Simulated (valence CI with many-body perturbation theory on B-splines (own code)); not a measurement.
# The 22-electron sequence from V+ to At63+

Computed by configuration interaction combined with many-body perturbation theory (CI+MBPT): four valence electrons over a frozen Dirac-Fock core [Ar], radial functions for each j: 9 s, 9 p, 10 d, 8 f, 5 g, 3 h, 1 i, with the one-electron correlation potential Σ1, the two-electron term Σ2, the three-electron term Σ3, Breit, model QED; selected CI, second order for the rest, scaled by the run's own slope (own B-spline code, finite nucleus). Basis and details of the method differ along the sequence, and some ions are missing.

Excitation energies in eV above the lowest level of each ion. Labels name the leading LS component, so a column can jump where levels mix; a blank means that no level of the computed list carries the label, and where several do, the lowest of them is shown. The ionisation energies from NIST are mostly theoretical or semi-empirical. By estimate, terms of the open shell hold to 2 to 4 % up to charges of about 25 and to about 1 % beyond; near the neutral end and where shells cross, configurations can be misplaced by 0.1 to 0.6 eV.

```
  Ion  Lowest level  IE (eV)   IE, NIST (eV)  3d⁴ ⁵D_1  3d⁴ ⁵D_0  3d⁴ ⁵D_3  3d⁴ ³P_0  3d⁴ ³F_3  3d⁴ ³H_5  3d⁴ ³F_2
   V+      3d⁴ ⁵D_0   14.378  14.634 ± 0.007  0.005411         0   0.02710     1.357               1.485          
 Cu7+      3d⁴ ⁵D_0   166.34       166 ± 2.1   0.04695         0    0.2490     4.102     4.660     4.277     4.665
Br13+      3d⁴ ⁵D_0   435.54         436 ± 3    0.2342         0     1.015     5.879     7.377     6.999     7.523
Mo20+      3d⁴ ⁵D_0   890.39         890 ± 4     1.266         0     3.774     8.680     15.38     11.77     12.13
Cd26+      3d⁴ ⁵D_0   1400.9        1401 ± 4     4.125         0     9.402     45.07     27.12     19.48     18.90
Xe32+      3d⁴ ³P_0   2023.4        2023 ± 4     9.988     26.62     18.83         0     38.67     32.80     30.43
Nd38+      3d⁴ ³P_0   2758.8        2758 ± 4     19.75     46.57     31.97         0     60.23     53.72     69.66
Dy44+      3d⁴ ³P_0   3608.2        3607 ± 4     34.47     76.62     80.87         0     49.58     84.47     103.6
Hf50+      3d⁴ ³P_0   4573.1        4573 ± 4     55.45     119.3     124.0         0     73.09     127.7     137.8
Pt56+      3d⁴ ³P_0   5655.3        5654 ± 5     84.19     177.6     182.8         0     104.1     186.3     198.1
At63+      3d⁴ ³P_0   7068.8       7068 ± 19     129.8     270.0     275.6         0     152.3     278.8
```

Task: Does the computed ground configuration or its J change in this range?

Result: No, it stays 3d⁴ with J = 0; its leading component is 98 % ⁵D at the start and 61 % ³P at the end, where the leading jj configuration holds 100 %.

Shares of the ionisation energy in eV, for some of the ions:

```
  Ion     Σ1       Σ2        Σ3    Breit       QED
   V+  0.259  -0.0909  -0.00190  0.00531  0.000688
Br13+   2.29     5.95   0.00865  -0.0745    0.0156
Cd26+   2.50     7.50    0.0638   -0.716    0.0602
Nd38+   2.55     8.26     0.137    -2.05     0.134
Hf50+   2.60     8.77     0.178    -4.37     0.243
At63+   2.70     9.19     0.195    -8.36     0.402
```

Timing: 11 timed runs behind this needed 73 s to 7.9 min of wall time each (median 2.1 min), on one thread of various AMD EPYC, Arm Neoverse and Intel Xeon processors. The hosts were shared with other jobs.
